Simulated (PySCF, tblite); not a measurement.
Isomers of C4H12OSSi. All values are computed: GFN2-xTB (tblite) harmonic vibrations without scaling, gas phase. The method is semi-empirical: single wavenumbers can be off by several per cent or more. Modes of hydrogen on silicon and sulfur can be 10 to 20 % off. One conformer each.

Electronic energies: PBE0/pcSseg-1 single points on the GFN2-xTB geometries (PySCF, gas phase).

```
             SMILES  electronic energy, lowest = 0 (kJ/mol)
       CCS[SiH2]COC                                   178.1
     CS[SiH2]OC(C)C                                    41.2
CC[C@@H](S)C[SiH2]O                                    61.2
    CCC[Si@@H](S)OC                                     0.0
```

Q: How do GFN2-xTB zero-point energies change the relative energies?

A: 
| SMILES | ZPE (kJ/mol) | of it from modes above 1550 cm⁻¹ | electronic (kJ/mol) | with ZPE, lowest = 0 (kJ/mol) | lowest mode (cm⁻¹) | rings |
| --- | --- | --- | --- | --- | --- | --- |
| CCC[Si@@H](S)OC | 399.7 | 207.5 | 0.0 | 0.0 | 32 | 0 |
| CS[SiH2]OC(C)C | 399.6 | 207.9 | 41.2 | 41.1 | 14 | 0 |
| CC[C@@H](S)C[SiH2]O | 392.3 | 206.0 | 61.2 | 53.8 | 38 | 0 |
| CCS[SiH2]COC | 396.7 | 204.7 | 178.1 | 175.0 | 27 | 0 |

The zero-point energies span 7.4 kJ/mol, from `CC[C@@H](S)C[SiH2]O` to `CCC[Si@@H](S)OC`. The order is unchanged.

Q: And how do the electronic energies of GFN2-xTB itself compare?

A: `CCC[Si@@H](S)OC` 37.8; `CS[SiH2]OC(C)C` 0.0; `CC[C@@H](S)C[SiH2]O` 78.4; `CCS[SiH2]COC` 193.1 kJ/mol, lowest = 0. Against the energies above, taken from the same isomer `CCC[Si@@H](S)OC`, the largest difference is 79.0 kJ/mol.

Q: What do entropy and thermal enthalpy add at 298.15 K and 1 bar (rigid rotor, harmonic oscillator, one conformer each)?

A: 
```csv
SMILES,point group,symmetry number,S (J/(mol K)),H − H(0) (kJ/mol),ZPE + H − H(0) − TS (kJ/mol)
CCC[Si@@H](S)OC,C1,1,451.7,32.92,298.0
CC[C@@H](S)C[SiH2]O,C1,1,423.6,30.67,296.7
CCS[SiH2]COC,C1,1,450.6,32.20,294.5
```

Not tabulated: `CS[SiH2]OC(C)C` (lowest mode only 14 cm⁻¹).

Wall time of the runs with 19 atoms in the input: PBE0/pcSseg-1 NMR shielding in PySCF (4 runs), 41 to 83 s each. They ran on one thread of various Arm Neoverse and Intel Xeon processors. The times give a sense of scale. The hosts were shared with other jobs.
